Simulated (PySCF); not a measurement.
lithium hydride (HLi), singlet, at the geometry optimised at the base level. Base run: PySCF with HF/STO-3G, frequencies.

The PySCF input:
```python
from pyscf import gto, scf
from pyscf.hessian import thermo

mol = gto.M(
    atom='''
Li   -0.000000   -0.000000   -0.377702
H     0.000000    0.000000    1.133107
''',
    basis='sto-3g',
    charge=0,
    spin=0,
    verbose=3,
)

mf = scf.RHF(mol)
mf.kernel()
hess = mf.Hessian().kernel()
freq = thermo.harmonic_analysis(mf.mol, hess)
thermo.dump_normal_mode(mf.mol, freq)
th = thermo.thermo(mf, freq['freq_au'], 298.15, 101325)
thermo.dump_thermo(mf.mol, th)
```

The base run was repeated with changes; each row names its change, and settings that it needs were set with it.

| change | lowest frequency (cm⁻¹, imaginary negative) | highest frequency (cm⁻¹) | ZPE (kcal/mol) | G - E (kcal/mol) | S (cal/mol/K) | symmetry number |
|---|---|---|---|---|---|---|
| base | 1868 | 1868 | 2.67 | -7.34 | 40.5 | 1 |
| geometry = the start, not optimised at this level | 2278 | 2278 | 3.26 | -6.64 | 40.2 | 1 |
| temperature (K) = 400 | 1868 | 1868 | 2.67 | -11.58 | 42.6 | 1 |
| temperature (K) = 100 | 1868 | 1868 | 2.67 | 0.07 | 32.9 | 1 |
| isotope = D at atom 2 | … | … | … | - | - | - |
| geometry = optimised, then displaced by 0.05 Å | 2079 | 2079 | 2.97 | -6.98 | 40.3 | 1 |
| basis, same geometry = cc-pVDZ | 1687 | 1687 | 2.41 | -7.60 | 40.5 | 1 |
| pressure (Pa) = 1000 | 1868 | 1868 | 2.67 | -10.08 | 49.7 | 1 |
| rotations projected out = off | -2 | 1868 | 2.67 | -7.34 | 40.5 | 1 |

### Question
What belongs in the gaps?

### Answer

- isotope = D at atom 2, lowest frequency (cm⁻¹, imaginary negative): 1403
- isotope = D at atom 2, highest frequency (cm⁻¹): 1403
- isotope = D at atom 2, ZPE (kcal/mol): 2.01

Harmonic values, unscaled, for an ideal gas; the base geometry was optimised at the base level, and rows that don't name a geometry use it.
